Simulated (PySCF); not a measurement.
Someone meant to run PBE0/6-31G** run with PySCF on CH₂O₂, charge +1, doublet, at a GFN2-xTB geometry (a state made from the parent by changing its charge; the spin is typed, not shown lowest).

Here is a job for PySCF.
```python
from pyscf import gto, scf, dft

mol = gto.M(
    atom='''
O 
C  1 1.247887
O  2 1.178668 1 143.356787
H  1 0.989401 2 121.187037 3 0.000001
H  2 1.198614 3 110.401239 1 -179.999999
''',
    basis='6-31g**',
    charge=1,
    spin=1,
    verbose=5,
)

mf = dft.UKS(mol)
mf.xc = 'pb0'
mf.kernel()
```

It wrote (shortened):

```
[INPUT] 1    0    [3    /1   ]  15.539616         0.0708743
                                3.5999336         0.3397528
                                1.0137618         0.7271586
[INPUT] 1    0    [1    /1   ]  0.2700058            1
[INPUT] 2    0    [1    /1   ]  0.8                  1

nuclear repulsion = 71.2366234493694
number of shells = 24
number of NR pGTOs = 95
number of NR cGTOs = 52
basis = 6-31g**
ecp = {}

******** <class 'pyscf.dft.uks.UKS'> ********
method = UKS
initial guess = minao
damping factor = 0
level_shift factor = 0
DIIS = <class 'pyscf.scf.diis.CDIIS'>
diis_start_cycle = 1
diis_space = 8
diis_damp = 0
SCF conv_tol = 1e-09
SCF conv_tol_grad = None
SCF max_cycles = 50
direct_scf = True
direct_scf_tol = 1e-13
number electrons alpha = 12  beta = 11
XC library pyscf.dft.libxc version 7.1.2
    S. Lehtola, C. Steigemann, M. J. T. Oliveira, and M. A. L. Marques,  SoftwareX 7, 1–5 (2018)
XC functionals = pb0
Traceback (most recent call last):
  File "input.py", line 19, in <module>
  File "<string>", line 2, in kernel
  File "site-packages/pyscf/scf/hf.py", line 2089, in scf
  File "site-packages/pyscf/dft/uks.py", line 184, in dump_flags
  File "site-packages/pyscf/dft/rks.py", line 367, in dump_flags
  File "site-packages/pyscf/dft/libxc.py", line 301, in xc_reference
  File "site-packages/pyscf/dft/libxc.py", line 1435, in _get_xc
  File "site-packages/pyscf/dft/libxc.py", line 1426, in _get_system_xc
  File "site-packages/pyscf/dft/libxc.py", line 1279, in __init__
  File "site-packages/pyscf/dft/libxc.py", line 686, in parse_xc
  File "site-packages/pyscf/dft/libxc.py", line 637, in parse_token
KeyError: "LibXCFunctional: name 'PB0' not found."
```

Problem. Why isn't this the intended calculation, and what should change?

Solution. The functional is misspelt as pb0. The program stops before any SCF cycle: `KeyError: "LibXCFunctional: name 'PB0' not found."`. Mend: type pbe0.
```diff
 mf = dft.UKS(mol)
-mf.xc = 'pb0'
+mf.xc = 'pbe0'
 mf.kernel()
```
The mended run converges to -189.13899 Eh.
